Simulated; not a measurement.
Reactions of C2H10BNSi, SMILES `BCN[SiH2]C`.

Calculated with an electronic-structure code (gas phase, PBE0-D4/def2-TZVP geometries, no zero-point term in ΔE). CBS: MP2 limit from def2 TZ/QZ plus the TZ coupled-cluster correction, frozen cores. This one scheme is used for every species. Functionals use def2-TZVPP. For Ge outer-core shells are correlated without core-valence functions, which leaves a few kJ/mol of doubt a bond. Scalar relativity is left out up to krypton. One conformer a species, not always the lowest. Close contacts that the SMILES don't draw, and that count in the energies: Cl···B 2.33 Å in `B[Si](O)([SiH3])Cl`.

```
                                                                    reaction  PBE0-D4 (kcal/mol)  B2PLYP (kcal/mol)  CCSD(T)/CBS(def2) (kcal/mol)
                         `BCN[SiH2]C` + `O[SiH3]` → `BCO[SiH3]` + `C[SiH2]N`                 4.4                3.2                           4.2
`BCN[SiH2]C` + `[CH3][GeH]([SH])[Cl]` → `C[S][GeH]([CH3])[Cl]` + `BCN[SiH3]`                15.4               15.2                          15.2
               `BCN[SiH2]C` + `N[CH2][GeH3]` → `CN[CH2][GeH3]` + `BCN[SiH3]`                16.9               16.4                          17.0
                                 `BCN[SiH2]C` + `OCO` → `BCOCO` + `C[SiH2]N`                 1.5                0.1                           0.9
   `BCN[SiH2]C` + `O[Si](F)([SiH3])Cl` → `B[Si](O)([SiH3])Cl` + `C[SiH2]NCF`                50.9               55.8                          56.3
```

Largest T1 diagnostic: 0.013, for `B[Si](O)([SiH3])Cl`.

Wall-clock times of runs on species here (6 to 15 atoms): PBE0-D4/def2-TZVPP single point (14 runs), 1 to 4.9 s each on 2 to 4 threads, plus one NVIDIA H100 GPU for one of the runs; PBE0-D4/def2-TZVP vibrational analysis (8 runs), 22 s to 3.1 min each on 2 to 4 threads, plus one NVIDIA H100 GPU for 2 of the runs. They ran on various AMD EPYC, Arm Neoverse and Intel Xeon processors (where recorded). Some hosts and some GPUs were shared, and the program was a development build.
